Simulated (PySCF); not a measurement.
An EPR property job and its printed output. Input:

```
{"job": {"kind": "epr"}, "charge": 0, "multiplicity": 5}
Cr     1.000829    -0.527982    -0.003357
C      0.021980    -0.018701     1.701102
H     -0.153742     1.069536     1.738772
H      0.640537    -0.306233     2.573603
H     -0.948660    -0.537648     1.769268
C      0.024044    -0.007025    -1.705339
H     -0.965297    -0.491164    -1.757852
H      0.624112    -0.336092    -2.576446
H     -0.111064     1.085881    -1.765402
```

Method: UKS PBE0, IGLO-III on C, def2-TZVP with uncontracted s and p shells and three added tight s functions on Cr, pcH-1 on H, non-relativistic, mean-field spin-orbit, GIAO (PySCF 2.14.0). Isolated species at its PBE0-D3(BJ)/def2-SVP geometry, gas phase.

Output of the driver script. Atoms in this output count from 0.

```
starts in def2-SVP, energy above the lowest (Eh): 0.00000 0.00000 0.00000 0.00000 0.00000
UKS, coarse grid
  cycle   1  E = -1123.56489372  |g| = 2.62e+00
  cycle   2  E = -1119.79999566  |g| = 2.94e+00
  cycle   3  E = -1110.47302623  |g| = 6.28e+00
  cycle   4  E = -1121.76063888  |g| = 2.77e+00
  cycle   5  E = -1122.81315801  |g| = 1.92e+00
  cycle   6  E = -1123.64155151  |g| = 9.28e-01
  cycle   7  E = -1123.84033287  |g| = 5.45e-01
  cycle   8  E = -1123.96826146  |g| = 7.89e-02
  cycle   9  E = -1123.97006001  |g| = 6.44e-02
  cycle  10  E = -1123.97177124  |g| = 1.90e-02
  cycle  11  E = -1123.97190847  |g| = 1.11e-02
  cycle  12  E = -1123.97198114  |g| = 1.39e-03
  cycle  13  E = -1123.97198582  |g| = 5.84e-04
UKS, final grid
  cycle   1  E = -1123.97202162  |g| = 3.62e-04
  cycle   2  E = -1123.97202192  |g| = 2.97e-04
  cycle   3  E = -1123.97202201  |g| = 1.80e-04
  cycle   4  E = -1123.97202208  |g| = 2.27e-04
  cycle   5  E = -1123.97202211  |g| = 6.70e-05
  cycle   6  E = -1123.97202212  |g| = 1.31e-05
E = -1123.97202212 Eh   <S^2> = 6.1101 (exact 6.0000)
g shifts (ppm)      1          2          3
  rmc          -536       -536       -536
  gc             23         45         49
  oz_so      -12729      -4459      -3119
  total      -13242      -4951      -3606
hyperfine (MHz)  atom isotope    a_iso     a_fc   dipolar eigenvalues
    0  53Cr     -26.59     -27.68     -8.86      1.97      6.89
    1   13C     -24.56     -24.61     -2.73      1.25      1.48
    2    1H       7.55       7.54     -4.82     -2.61      7.43
    3    1H       3.66       3.64     -5.24     -2.41      7.66
    4    1H       7.60       7.59     -4.80     -2.60      7.40
    5   13C     -24.62     -24.68     -2.73      1.25      1.48
    6    1H       7.55       7.54     -4.80     -2.59      7.39
    7    1H       3.66       3.65     -5.27     -2.43      7.70
    8    1H       7.58       7.57     -4.80     -2.59      7.39
zero-field splitting (cm-1)  D = -1.1039  E = -0.1668  (spin-spin -0.3420, spin-orbit -0.7618)
```

|g| in the SCF lines is the orbital gradient. In the g block, columns 1 to 3 are the principal axes in rising order; rmc is the relativistic mass correction, gc the gauge correction and oz_so the orbital-Zeeman/spin–orbit term. a_fc is the Fermi-contact part of a_iso, the rest being spin–orbit.

(1) What does the output say about convergence, stability and spin contamination?

(2) What are the principal g values and g_iso?

(3) How large is the spin–orbit part of a_iso for atom 0 (53Cr)?

## Answers

(1) The SCF converged after 19 cycles in all, 13 of them on the coarse grid; no stability test was run. The unrestricted determinant has ⟨S²⟩ = 6.1101 (exact 6.0000), so spin contamination is small.

(2) Adding the total shifts to 2.002319 gives 1.98908, 1.99737, 1.99871; their mean shift is -7266 ppm, so g_iso = 1.99505.

(3) a_iso − a_fc = -26.59 − (-27.68) = +1.09 MHz.

The species is CrMe2 (`[CH3][Cr][CH3]`) [quintet]. The run used 210 basis functions and 29 iterations of the response equations. D and E are the axial and rhombic zero-field parameters; the spin–spin part comes from the singly occupied natural orbitals, the spin–orbit part from second order. 

On Intel Xeon Platinum 8488C, one thread, no GPU, shared host with 96 logical CPUs at a one-minute load of 19, this took 83 s wall (with the writing of density and orbital grids) and 0.77 GiB of memory at its peak.
Labels such as C1 count atoms from 1, the log's own numbers from 0.
